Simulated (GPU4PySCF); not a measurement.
**From computed data to an observable: oscillator strength and radiative lifetime**

Al2(mu-OH)2(OMe)4 (C₄H₁₄Al₂O₆), SMILES [O]([Al]([O]C)[OH])C.[O](C)[Al]([OH])[O]C (of the two monomers; the molecule is their bridged dimer), neutral, multiplicity 1.

Coordinates come from a ωB97X-D3(BJ)/def2-TZVP optimisation. The isomer is the one that the SMILES or the coordinates give; other isomers of the formula were not compared. The values are those of a single conformer.

GPU4PySCF with TDA-CAM-B3LYP/def2-SVPD puts the first singlet state with f over 0.02 at 7.68 eV (vertical), with the transition dipole (0.198, 0.160, 0.519) in atomic units.

**Question.** Find the oscillator strength, the wavelength and the radiative lifetime that this transition would have in vacuum if emission retraced absorption.

**Answer.** 
|μ|² = 0.3342 au, so |μ| = 1.47 D. ΔE = 7.68/27.211 = 0.2822 hartree. f = (2/3) ΔE |μ|² = 0.063 (the program prints 0.063).
λ = 1239.84/7.68 = 161 nm; ν = 61943 cm⁻¹.
Einstein's coefficient A = 0.6670 ν² f s⁻¹ (ν in cm⁻¹) = 1.6e8 s⁻¹, so τ = 1/A = 6.2 ns. This state is S9; the lower singlets have f = 0.000, 0.000, 0.000, 0.016, 0.000, 0.007, 0.010, 0.000. The figure is the radiative limit of this one transition; relaxation, internal conversion, crossing to triplets and a medium change what is measured.
